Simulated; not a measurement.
A nudged elastic band was laid between two geometries of C2H6OSi (10 atoms, charge 0, multiplicity 1).

Theory: RKS CAM-B3LYP-D4/def2-SVP.

```yaml
movable_images: 7
climbing_image: yes
spring: 5.0 eV/Å²
optimiser: quadratic models (default)
start_path: through a guess of the saddle point
force_threshold: 0.05 eV/Å
iteration_limit: 60
end_points: relaxed
```

Initial state:

```xyz
10
Properties=species:S:1:pos:R:3
C -0.294 0.760 -1.269
O 0.078 -0.585 -1.178
C 0.292 -1.060 0.060
Si 0.196 -0.306 1.618
H -0.436 0.999 -2.331
H 0.490 1.416 -0.846
H -1.237 0.947 -0.721
H 0.576 -2.118 0.027
H 0.503 -1.157 2.782
H -0.167 1.104 1.858
```

Final state:

```xyz
10
Properties=species:S:1:pos:R:3
C -0.295 0.760 -1.269
O 0.078 -0.586 -1.178
C 0.292 -1.059 0.060
Si 0.197 -0.306 1.618
H -0.436 0.998 -2.331
H 0.489 1.416 -0.846
H -1.238 0.947 -0.722
H 0.577 -2.117 0.027
H -0.171 1.103 1.857
H 0.506 -1.156 2.783
```

Task: Which bonds break or form, and what moves?

Result: No bond is made or broken. The dihedral O2–C3–Si4–H10 goes from 0 to 180°. The two ends are copies of one structure, up to a mirror image or an exchange of like atoms.

Task: Give the energies along the band, and the barrier.

Result: The forces met the threshold. The highest image is number 4 of 0 to 8, 1.33 eV above the ends, which have the same energy within 2 meV. A vibrational analysis at the climbing image gives one clearly imaginary mode, 356i cm⁻¹: a first-order saddle point.

```csv
image,path coordinate (Å),energy (eV),dihedral O2–C3–Si4–H10 (°)
0,0.00,0.00,0
1,0.78,0.15,-10
2,1.57,0.56,-6
3,2.35,1.09,11
4,3.13,1.33,45
5,3.91,1.09,88
6,4.69,0.57,123
7,5.47,0.15,154
8,6.25,0.00,180
```

Task: What is the geometry of the highest image?

Result: 
```xyz
10
Properties=species:S:1:pos:R:3
C -0.114 0.800 -1.012
O -0.053 -0.635 -0.974
C 0.062 -1.273 0.125
Si 0.188 -0.646 1.986
H -0.210 1.061 -2.071
H 0.800 1.212 -0.566
H -0.976 1.140 -0.425
H 0.084 -2.350 -0.129
H 1.200 0.391 1.445
H -0.980 0.300 1.621
```

Task: What are the harmonic wavenumbers there?

Result: 356i, 128, 267, 298, 436, 571, 607, 778, 898, 958, 1006, 1178, 1182, 1414, 1436, 1448, 1460, 1559, 1933, 1955, 3078, 3087, 3194, 3223 cm⁻¹.

The run took 4.2 min on 2 threads of Arm Neoverse V1, on a shared host, peak memory 0.2 GiB.
